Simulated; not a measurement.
Task: The mean radii <r> (bohr) of the occupied orbitals of an atom or ion are listed with their occupations. Method: scalar-relativistic Kohn-Sham, LDA (Slater exchange, Perdew-Wang correlation), spin-polarised, spherical densities, finite nucleus; Fermi nuclear charge, rms radius of each element as measured or else 0.836 A^(1/3) + 0.57 fm; computed with a radial shooting solver on a logarithmic mesh with Libxc functionals.

orbital  occ.      <r>
1s up       1  0.01052
1s down     1  0.01052
2s up       1  0.04411
2s down     1  0.04411
2p up       3  0.04359
2p down     3  0.04359
3s up       1   0.1147
3s down     1   0.1147
3p up       3   0.1232
3p down     3   0.1232
3d up       5   0.1133
3d down     5   0.1133
4s up       1   0.2451
4s down     1   0.2450
4p up       3   0.2721
4p down     3   0.2721
4d up       5   0.2809
4d down     5   0.2809
4f up       7   0.2680
4f down     7   0.2679
5s up       1   0.4871
5s down     1   0.4871
5p up       3   0.5599
5p down     3   0.5596
5d up       5   0.6364
5d down     5   0.6355
6s up       1    1.016
6p up       3    1.254
5f up       7   0.7935
6p down     3    1.248
5f down     7   0.7878
6d up       4    1.676
7d up       1    3.746

Name the element and its charge. Open shells, if any, are filled with parallel spins first.

Result: Z = 108, hassium, charge +4: Hs4+ in [Xe] 4f14 5d10 5f14 6s1 6p6 6d4 7d1. The 1s radius gives Z: for a bare nucleus <r> = (2 gamma + 1)/(2Z) with gamma = sqrt(1 - (Z/c)^2), 0.01033 bohr for Z = 108, and screening makes it slightly larger (0.01052 here). The occupations add up to 104, and the charge is Z minus that.

The run behind this took 0.55 s on one thread (processor not recorded).
